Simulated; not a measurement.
Correlation energies from several functionals, in hartree. Species: Ca [Ar] 4s2; Tc [Kr] 4d5 5s2; Cm3+ [Rn] 5f7. Method: non-relativistic Kohn-Sham, exchange-only B88, spin-polarised, spherical densities, point nucleus; computed with a radial shooting solver on a logarithmic mesh with Libxc functionals. Every spin shell is full or empty, so the densities are truly spherical. Functionals are evaluated on that one density, not self-consistently.

functional,Ca,Tc,Cm3+
PW92,-1.5751,-3.9336,-10.021
PZ,-1.5726,-3.9259,-10.025
PBE,-0.77208,-2.1425,-5.9733
PBEsol,-0.89853,-2.4407,-6.6620
LYP,-0.83166,-2.0757,-5.1386
AM05,-1.4311,-3.6508,-9.4820
SCAN,-0.77211,-2.1577,-6.0249
r2SCAN,-0.77948,-2.1748,-6.0351
Tao-Mo,-0.71539,-2.0599,-5.8593

Time and hardware: 3 timed runs behind this took 0.11 to 0.22 s of wall time each, on one thread (processor not recorded).
